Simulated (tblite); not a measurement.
C₆H₇N₃.
Geometry (GFN2-xTB, Å), atoms numbered from 1 in this order:
```
atom  x, y, z in Å
C1     3.3500   -0.4194    0.0271
C2     2.4199    0.0622   -0.7878
C3     1.0044    0.0837   -0.4551
N4     0.5981   -0.4028    0.7308
C5    -0.6910   -0.3505    0.9630
C6    -1.5776    0.1861    0.0137
C7    -3.0490    0.2670    0.2301
N8    -1.0925    0.6439   -1.1320
N9     0.1839    0.5944   -1.3659
H10    4.3923   -0.4243   -0.2418
H11    3.0821   -0.8221    0.9893
H12    2.6535    0.4727   -1.7590
H13   -1.0341   -0.7394    1.9147
H14   -3.2673    0.8692    1.1110
H15   -3.5186    0.7163   -0.6405
H16   -3.4617   -0.7280    0.3911
```

Method: GFN2-xTB as coded in tblite; computed harmonic values from a numerical Hessian at the method's own geometry, unscaled. Errors from tens to a few hundred cm⁻¹ against measured bands are possible. One conformer, not necessarily the lowest.

Harmonic wavenumbers (cm⁻¹): 49.8, 69.7, 102.9, 175.9, 280.5, 311.8, 336.8, 392.1, 423.3, 541.3, 637.1, 638.9, 763.8, 784.5, 878.1, 887.5, 908.6, 985.8, 1015.6, 1016.7, 1020.9, 1067.3, 1160.6, 1226.6, 1236.2, 1311.0, 1354.8, 1373.6, 1390.7, 1409.8, 1450.9, 1462.2, 1494.8, 1546.4, 1669.6, 3010.9, 3021.2, 3029.1, 3061.0, 3091.6, 3107.9, 3142.1.

A = 5406, B = 1087, C = 909.8 MHz; mass 121.064 u (most abundant isotopes); point group Cs, symmetry number 1.

Task: Zero-point energy?

Result: Half the sum of the wavenumbers: 26420 cm⁻¹ = 75.54 kcal/mol.

Task: Entropy at 200 K, 1 bar (ideal gas, RRHO, classical rotation)?

Result: Translation 38.33, rotation 27.30, vibration 15.55: S = 81.2 cal/(mol K).

Task: And Cp and H(200 K) − H(0)?

Result: Cp = 24.42 cal/(mol K), of which vibrations give 16.48 (their classical limit is 42 R = 83.5); H(200 K) − H(0) = 3.26 kcal/mol without the zero-point energy, 1.67 from vibrations.

Task: How do the functions run with temperature in this model?

Result: 
```json
{"T (K)": "50", "S (cal/(mol K))": "57.5", "Cp (cal/(mol K))": "12.5", "H − H(0) (kcal/mol)": "0.49", "G − H(0) (kcal/mol)": "-2.38", "ln q(vib)": "0.48"}
{"T (K)": "100", "S (cal/(mol K))": "67.3", "Cp (cal/(mol K))": "16.5", "H − H(0) (kcal/mol)": "1.22", "G − H(0) (kcal/mol)": "-5.52", "ln q(vib)": "1.51"}
{"T (K)": "298.15", "S (cal/(mol K))": "92.5", "Cp (cal/(mol K))": "32.9", "H − H(0) (kcal/mol)": "6.07", "G − H(0) (kcal/mol)": "-21.51", "ln q(vib)": "5.68"}
{"T (K)": "373.15", "S (cal/(mol K))": "100.6", "Cp (cal/(mol K))": "39.4", "H − H(0) (kcal/mol)": "8.78", "G − H(0) (kcal/mol)": "-28.75", "ln q(vib)": "7.25"}
{"T (K)": "500", "S (cal/(mol K))": "113.5", "Cp (cal/(mol K))": "49.0", "H − H(0) (kcal/mol)": "14.41", "G − H(0) (kcal/mol)": "-42.34", "ln q(vib)": "9.92"}
{"T (K)": "750", "S (cal/(mol K))": "136.1", "Cp (cal/(mol K))": "62.2", "H − H(0) (kcal/mol)": "28.44", "G − H(0) (kcal/mol)": "-73.62", "ln q(vib)": "15.08"}
{"T (K)": "1000", "S (cal/(mol K))": "155.2", "Cp (cal/(mol K))": "70.4", "H − H(0) (kcal/mol)": "45.09", "G − H(0) (kcal/mol)": "-110.09", "ln q(vib)": "19.93"}
```

q(vib) and H(0) count from the zero-point level.

Task: Blend soft modes into free rotors: weight 1/[1 + (100 cm⁻¹/ν̃)⁴] for the oscillator and the rest for a rotor with moment μB/(μ + B), μ = h/(8π²ν), B = 10⁻⁴⁴ kg m². What vibrational entropy results?

Result: 14.21 cal/(mol K) in place of 15.55, which changes −T·S at 200 K by +0.27 kcal/mol.

Task: Which modes carry the vibrational entropy at 200 K?

Result: 49.8 cm⁻¹: 4.04; 69.7 cm⁻¹: 3.38; 102.9 cm⁻¹: 2.63; 175.9 cm⁻¹: 1.65; 280.5 cm⁻¹: 0.90; 311.8 cm⁻¹: 0.75 cal/(mol K); the other 36 give 2.20 together.

Hindered rotation and anharmonicity are outside this model. Other conformers, if any are populated, would add a mixing term that is left out.
